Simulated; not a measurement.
`[NH2][Zn][CH2]O` → C• + 5 H• + N• + O• + Zn (atom)  (atomization)

Computed with an electronic-structure code on PBE0-D4/def2-TZVP structures; ΔE is electronic, products minus reactants. CCSD(T)/CBS adds triple-zeta CCSD(T) − MP2 to the extrapolated MP2 energy (def2 sets, frozen cores). This one scheme is used for every species, atoms too. For atomizations the MP2-based limit and the directly extrapolated one differ by several kJ/mol either way, and by 10 to 25 for some Ge, Se and Sn compounds, so smaller differences from it don't rank the levels. DFT in def2-TZVPP. HSE06 is defined as in plane-wave codes. No spin–orbit coupling; open shells (•) take unrestricted orbitals. Spin–orbit coupling would lower the free atoms: a little for C, O. Scalar relativity is left out up to krypton. Each species was taken in one conformer, which may not be the lowest.

| level | ΔE (kJ/mol) | difference from CCSD(T)/CBS |
| --- | --- | --- |
| revPBE-D4 | 2845.6 | -25.4 |
| BLYP-D4 | 2862.3 | -8.7 |
| PBE0-D4 | 2859.2 | -11.8 |
| HSE06-D4 | 2862.0 | -9.0 |
| PBE | 2924.0 | 53.0 |
| r2SCANh | 2839.8 | -31.2 |
| HF/def2-SVP | 1896.2 | -974.8 |
| CCSD(T)/def2-SVP | 2642.1 | -228.9 |
| CCSD(T)/def2-TZVPP | 2777.9 | -93.1 |
| SCS-MP2/def2-QZVPP | 2891.5 | 20.5 |
| CCSD(T)/CBS | 2871.0 | 0 |

Largest T1 diagnostic among the species: 0.017.

At CCSD(T), def2-SVP lies −228.9 kJ/mol from the extrapolated value and def2-TZVPP −93.1 kJ/mol: correlation converges slowly with the basis, and small sets miss more of it in the bonded molecule than in its fragments. From r2SCAN to r2SCAN0 (25 % exact exchange), in def2-TZVPP and without D4, ΔE moves by −65.4 kJ/mol: exact exchange takes away binding that semilocal exchange gives to molecules.

Wall times of runs on species here (9 atoms): revPBE-D4/def2-TZVPP single point, 1.4 s; BLYP-D4/def2-TZVPP single point, 1.6 s; PBE-D4/def2-TZVPP single point, 1.9 s; PBE0-D4/def2-TZVPP single point, 2.4 s; PBE0-D4/def2-TZVP vibrational analysis, 83 s; PBE0-D4/def2-TZVP relaxation, 88 s. They ran on 4 threads of Arm Neoverse V2. The hosts were shared with other jobs. The program was a development build.
